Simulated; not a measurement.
Relaxation of SbH2 (start shape: linear). Method: frozen-core CCSD(T)/def2-TZVP with def2 ECPs, unrestricted.

Input:
```yaml
crystal:
  periodic: [false, false, false]
  atoms:
    - { symbol: Sb, position_ang: [0.0, 0.0, 0.0] }
    - { symbol: H, position_ang: [0.0, 0.0, 1.6533] }
    - { symbol: H, position_ang: [0.0, 0.0, -1.6533] }
basis:
  gaussian: { orbitals: def2-TZVP }
correlation:
  method: ccsd_t
scf:
  omitted_lower_state_checks: [cluster_reference, increment]
magnetization:
  spin_polarized: true
  initial_magnetization: 1
relax:
  f_tol: 0.004
  max_steps: 150
  escape_saddle: false
```

Output:

```
[...]
perturbative tasks: 6272 of 31360
perturbative tasks: 7840 of 31360
perturbative tasks: 9408 of 31360
perturbative tasks: 10976 of 31360
perturbative tasks: 12544 of 31360
perturbative tasks: 14112 of 31360
perturbative tasks: 15680 of 31360
perturbative tasks: 17248 of 31360
perturbative tasks: 18816 of 31360
perturbative tasks: 20384 of 31360
perturbative tasks: 21952 of 31360
perturbative tasks: 23520 of 31360
perturbative tasks: 25088 of 31360
perturbative tasks: 26656 of 31360
perturbative tasks: 28224 of 31360
perturbative tasks: 29792 of 31360
perturbative correction -0.22063342 eV, -0.0081081285 hartree
the calculation of the forces begins
relax step   7: F+E_penalty+E_count = -6551.12512091 eV  Δ(F+E_penalty+E_count) = -5.613e-2 eV  max|allowed force component| = 2.395e-1 eV/Å  Δτ_max = 0.1117 Å  (33 SCF iters, accepted)
these checks for a lower state are left out or cut short: starts, cluster_reference, orbital_swaps, neighbouring_geometries, increment
integrals: 0.05 GiB planned
621 factors; integrals over basis functions are off by at most 4.6e-4 eV
mean field: 0.12 GiB planned
mean field -6541.71666968 eV, -240.4036534759 hartree, gradient 2.4e-6 eV, S^2 0.766514; 0 other end points of the search recorded, 0 dependent functions left out
4 core orbitals not correlated
reference -6541.71666968 eV, -240.4036534759 hartree; 9, 8 occupied and 49, 50 virtual orbitals, 621 factors
densities: 0.31 GiB planned
second order -8.97559647 eV of doubles, -0.00000000 eV of singles
coupled cluster: 0.24 GiB planned
cycle   1  -8.89506368 eV  change    8.1e-2 eV  update   7.3e-2  0.37 s
cycle   2  -9.16824073 eV  change   -2.7e-1 eV  update   2.3e-2  0.37 s
cycle   3  -9.19326030 eV  change   -2.5e-2 eV  update   1.0e-2  0.37 s
cycle   4  -9.18982383 eV  change    3.4e-3 eV  update   2.8e-3  0.33 s
cycle   5  -9.19038619 eV  change   -5.6e-4 eV  update   8.7e-4  0.33 s
cycle   6  -9.19025295 eV  change    1.3e-4 eV  update   3.1e-4  0.35 s
cycle   7  -9.19029554 eV  change   -4.3e-5 eV  update   9.9e-5  0.36 s
cycle   8  -9.19032027 eV  change   -2.5e-5 eV  update   3.2e-5  0.35 s
cycle   9  -9.19031880 eV  change    1.5e-6 eV  update   1.3e-5  0.37 s
cycle  10  -9.19031960 eV  change   -8.0e-7 eV  update   4.3e-6  0.38 s
cycle  11  -9.19032002 eV  change   -4.1e-7 eV  update   1.4e-6  0.39 s
perturbative tasks: 0 of 31360
perturbative tasks: 1568 of 31360
perturbative tasks: 3136 of 31360
perturbative tasks: 4704 of 31360
perturbative tasks: 6272 of 31360
perturbative tasks: 7840 of 31360
perturbative tasks: 9408 of 31360
perturbative tasks: 10976 of 31360
perturbative tasks: 12544 of 31360
perturbative tasks: 14112 of 31360
perturbative tasks: 15680 of 31360
perturbative tasks: 17248 of 31360
perturbative tasks: 18816 of 31360
perturbative tasks: 20384 of 31360
perturbative tasks: 21952 of 31360
perturbative tasks: 23520 of 31360
perturbative tasks: 25088 of 31360
perturbative tasks: 26656 of 31360
perturbative tasks: 28224 of 31360
perturbative tasks: 29792 of 31360
perturbative correction -0.21985344 eV, -0.0080794649 hartree
the calculation of the forces begins
relax step   8: F+E_penalty+E_count = -6551.12684314 eV  Δ(F+E_penalty+E_count) = -1.722e-3 eV  max|allowed force component| = 8.940e-2 eV/Å  Δτ_max = 0.0083 Å  (38 SCF iters, accepted)
these checks for a lower state are left out or cut short: starts, cluster_reference, orbital_swaps, neighbouring_geometries, increment
integrals: 0.05 GiB planned
621 factors; integrals over basis functions are off by at most 4.6e-4 eV
mean field: 0.12 GiB planned
mean field -6541.71860799 eV, -240.4037247074 hartree, gradient 2.4e-6 eV, S^2 0.766471; 0 other end points of the search recorded, 0 dependent functions left out
4 core orbitals not correlated
reference -6541.71860799 eV, -240.4037247074 hartree; 9, 8 occupied and 49, 50 virtual orbitals, 621 factors
densities: 0.31 GiB planned
second order -8.97530526 eV of doubles, -0.00000000 eV of singles
coupled cluster: 0.24 GiB planned
cycle   1  -8.89458607 eV  change    8.1e-2 eV  update   7.3e-2  0.34 s
cycle   2  -9.16722785 eV  change   -2.7e-1 eV  update   2.3e-2  0.34 s
cycle   3  -9.19203723 eV  change   -2.5e-2 eV  update   1.0e-2  0.34 s
cycle   4  -9.18861695 eV  change    3.4e-3 eV  update   2.8e-3  0.36 s
cycle   5  -9.18916494 eV  change   -5.5e-4 eV  update   8.6e-4  0.39 s
cycle   6  -9.18903357 eV  change    1.3e-4 eV  update   3.1e-4  0.39 s
cycle   7  -9.18907480 eV  change   -4.1e-5 eV  update   9.7e-5  0.38 s
cycle   8  -9.18909911 eV  change   -2.4e-5 eV  update   3.1e-5  0.33 s
cycle   9  -9.18909754 eV  change    1.6e-6 eV  update   1.2e-5  0.28 s
cycle  10  -9.18909823 eV  change   -6.9e-7 eV  update   4.2e-6  0.30 s
cycle  11  -9.18909872 eV  change   -4.9e-7 eV  update   1.4e-6  0.31 s
perturbative tasks: 0 of 31360
perturbative tasks: 1568 of 31360
perturbative tasks: 3136 of 31360
perturbative tasks: 4704 of 31360
perturbative tasks: 6272 of 31360
perturbative tasks: 7840 of 31360
perturbative tasks: 9408 of 31360
perturbative tasks: 10976 of 31360
perturbative tasks: 12544 of 31360
perturbative tasks: 14112 of 31360
perturbative tasks: 15680 of 31360
perturbative tasks: 17248 of 31360
perturbative tasks: 18816 of 31360
perturbative tasks: 20384 of 31360
perturbative tasks: 21952 of 31360
perturbative tasks: 23520 of 31360
perturbative tasks: 25088 of 31360
perturbative tasks: 26656 of 31360
perturbative tasks: 28224 of 31360
perturbative tasks: 29792 of 31360
perturbative correction -0.21940695 eV, -0.0080630567 hartree
the calculation of the forces begins
relax step   9: F+E_penalty+E_count = -6551.12711366 eV  Δ(F+E_penalty+E_count) = -2.705e-4 eV  max|allowed force component| = 3.734e-4 eV/Å  Δτ_max = 0.0047 Å  (37 SCF iters, accepted)
these checks for a lower state are left out or cut short: cluster_reference, increment
integrals: 0.05 GiB planned
621 factors; integrals over basis functions are off by at most 4.6e-4 eV
mean field: 0.12 GiB planned
mean field evaluation 256: about -6541.7133 eV, gradient 6.7e-1 eV
mean field -6541.71860799 eV, -240.4037247074 hartree, gradient 2.4e-6 eV, S^2 0.766471; 1 other end points of the search recorded, 0 dependent functions left out
4 core orbitals not correlated
reference -6541.71860799 eV, -240.4037247074 hartree; 9, 8 occupied and 49, 50 virtual orbitals, 621 factors
densities: 0.31 GiB planned
second order -8.97530526 eV of doubles, -0.00000000 eV of singles
coupled cluster: 0.24 GiB planned
cycle   1  -8.89458607 eV  change    8.1e-2 eV  update   7.3e-2  0.41 s
cycle   2  -9.16722785 eV  change   -2.7e-1 eV  update   2.3e-2  0.38 s
cycle   3  -9.19203723 eV  change   -2.5e-2 eV  update   1.0e-2  0.35 s
cycle   4  -9.18861695 eV  change    3.4e-3 eV  update   2.8e-3  0.32 s
cycle   5  -9.18916494 eV  change   -5.5e-4 eV  update   8.6e-4  0.36 s
cycle   6  -9.18903357 eV  change    1.3e-4 eV  update   3.1e-4  0.41 s
cycle   7  -9.18907480 eV  change   -4.1e-5 eV  update   9.7e-5  0.38 s
cycle   8  -9.18909911 eV  change   -2.4e-5 eV  update   3.1e-5  0.35 s
cycle   9  -9.18909754 eV  change    1.6e-6 eV  update   1.2e-5  0.34 s
cycle  10  -9.18909823 eV  change   -6.9e-7 eV  update   4.2e-6  0.29 s
cycle  11  -9.18909872 eV  change   -4.9e-7 eV  update   1.4e-6  0.30 s
perturbative tasks: 0 of 31360
perturbative tasks: 1568 of 31360
perturbative tasks: 3136 of 31360
perturbative tasks: 4704 of 31360
perturbative tasks: 6272 of 31360
perturbative tasks: 7840 of 31360
perturbative tasks: 9408 of 31360
perturbative tasks: 10976 of 31360
perturbative tasks: 12544 of 31360
perturbative tasks: 14112 of 31360
perturbative tasks: 15680 of 31360
perturbative tasks: 17248 of 31360
perturbative tasks: 18816 of 31360
perturbative tasks: 20384 of 31360
perturbative tasks: 21952 of 31360
perturbative tasks: 23520 of 31360
perturbative tasks: 25088 of 31360
perturbative tasks: 26656 of 31360
perturbative tasks: 28224 of 31360
perturbative tasks: 29792 of 31360
perturbative correction -0.21940695 eV, -0.0080630567 hartree
the calculation of the forces begins
Total energy: -6551.12711366 eV, -240.7494809134 hartree
Atom 0 at    -0.800843    -0.000000     0.000000 Å, force     0.000075    -0.000000     0.000000 eV/Å
Atom 1 at     0.400421     0.000000     1.210112 Å, force    -0.000038     0.000000     0.000373 eV/Å
Atom 2 at     0.400421     0.000000    -1.210112 Å, force    -0.000038     0.000000    -0.000373 eV/Å
Dipole moment:    -0.034487    -0.000000    -0.000000 e Å
Checks for a lower state left out: cluster_reference, increment
```

Vibrations at the relaxed geometry, end of the output:

```
perturbative tasks: 7840 of 31360
perturbative tasks: 9408 of 31360
perturbative tasks: 10976 of 31360
perturbative tasks: 12544 of 31360
perturbative tasks: 14112 of 31360
perturbative tasks: 15680 of 31360
perturbative tasks: 17248 of 31360
perturbative tasks: 18816 of 31360
perturbative tasks: 20384 of 31360
perturbative tasks: 21952 of 31360
perturbative tasks: 23520 of 31360
perturbative tasks: 25088 of 31360
perturbative tasks: 26656 of 31360
perturbative tasks: 28224 of 31360
perturbative tasks: 29792 of 31360
perturbative correction -0.21935817 eV, -0.0080612640 hartree
the calculation of the forces begins
Total energy: -6551.12711229 eV, -240.7494808632 hartree
Atom 0 at    -0.800843     0.000000     0.000000 Å, force     0.000075    -0.000000     0.000000 eV/Å
Atom 1 at     0.400421     0.000000     1.210112 Å, force    -0.000038    -0.000000     0.000375 eV/Å
Atom 2 at     0.400421     0.000000    -1.210112 Å, force    -0.000038     0.000000    -0.000375 eV/Å
Dipole moment:    -0.034487     0.000000    -0.000000 e Å
Vibrations: 852.93 1967.46 1973.79 cm⁻¹, zero-point energy 0.297201 eV
Checks for a lower state left out: cluster_reference, increment
```

Outcome: the intended bonds are there, in a shape that is bent, 90°; minimum. The run left the line of its start without a push: numerical noise or an electronic solution of lower symmetry bent it. Frozen orbitals beyond the core potentials: 4. Spin–orbit coupling is left out, which matters for heavy atoms. <S²> of the reference = 0.77. Bonds are judged by distance (1.2 times the sum of covalent radii, 1.32 for bridging hydrogen, 1.5 where pieces are held stiffly; atoms across a flat four-ring of two O, N, S or halogen bridges, and doubly bridged s-block atoms, are not joined).
